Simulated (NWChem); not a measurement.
```tsv
	SMILES	formula	geometry optimised at
A	C/C=C\I	C3H5I	PBE0/def2-SVP
B	C/C=C\F	C3H5F	PBE0/def2-SVP
C	C/C=C\Cl	C3H5Cl	PBE0/def2-SVP
D	BCC	C2H7B	PBE0/def2-SVP
```

### Question
Rank by vertical ionisation energy (ΔSCF), lowest first, as NWChem gives it at CAM-B3LYP/def2-SVP; def2 core potentials past Kr. Flexible species stand in one conformer each, which need not be the lowest.

### Answer
A (8.96 eV), C (9.38 eV), B (9.62 eV), D (11.57 eV)
